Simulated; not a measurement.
Consider the formal exchange of groups at a C–C bond: `CCC(C)(C)O` + `CO[SiH2][AlH2]` → `CO[SiH2][AlH][CH3]` + `CCC(C)O`.

Program: an electronic-structure code. Geometries: PBE0-D4/def2-TZVP. ΔE: electronic, gas phase. CBS: MP2 limit from def2 TZ/QZ plus the TZ coupled-cluster correction, frozen cores. DFT in def2-TZVPP. B3LYP here is the variant with VWN-RPA as its local correlation; programs differ in this. One conformer a species, not always the lowest.

```tsv
level	ΔE (kJ/mol)	difference from CCSD(T)/CBS
PBE-D4	-37.1	-8.5
r2SCAN-D4	-35.7	-7.1
PBE0-D4	-34.2	-5.6
B3LYP-D4	-33.7	-5.1
ωB97X-V	-27.5	1.1
ωB97M-V	-30.6	-2.0
B2PLYP	-34.3	-5.7
PBE	-40.6	-12.0
r2SCAN	-36.6	-8.0
PBE0	-37.0	-8.4
B3LYP	-39.3	-10.7
HF/def2-TZVPP	-28.9	-0.3
MP2/def2-TZVPP	-26.8	1.8
SCS-MP2/def2-TZVPP	-25.8	2.8
CCSD/def2-TZVPP	-27.1	1.5
CCSD(T)/def2-TZVPP	-26.8	1.8
HF/def2-QZVPP	-29.3	-0.7
MP2/def2-QZVPP	-28.0	0.6
SCS-MP2/def2-QZVPP	-27.2	1.4
HF/CBS(def2)	-29.3	-0.7
MP2/CBS(def2)	-28.6	0.0
CCSD/CBS(def2)	-29.0	-0.4
CCSD(T)/CBS	-28.6	0
```

Largest T1 diagnostic among the species: 0.012.

From PBE to PBE0 (25 % exact exchange), in def2-TZVPP and without D4, ΔE moves by +3.6 kJ/mol. The D4 term adds +5.6 kJ/mol with B3LYP and +2.8 kJ/mol with PBE0; it sums over pairs of atoms, weighted by their polarisabilities, and B3LYP, whose exchange is more repulsive, gets the larger term.

CCSD(T)/CBS has its own doubt, a few kJ/mol and more with outer-core shells, so smaller differences from it don't rank the levels.

Wall-clock times of runs on species here (11 to 18 atoms): PBE-D4/def2-TZVPP single point (4 runs), 1.8 to 4 s each on 2 to 4 threads, plus one NVIDIA H100 GPU for one of the runs; CCSD(T)/def2-TZVPP single point (4 runs), 9 s to 17 min each on 2 to 4 threads, plus one NVIDIA H100 GPU for one of the runs. They ran on various AMD EPYC, Arm Neoverse and Intel Xeon processors. The hosts and some GPUs were shared, and the program was a development build.
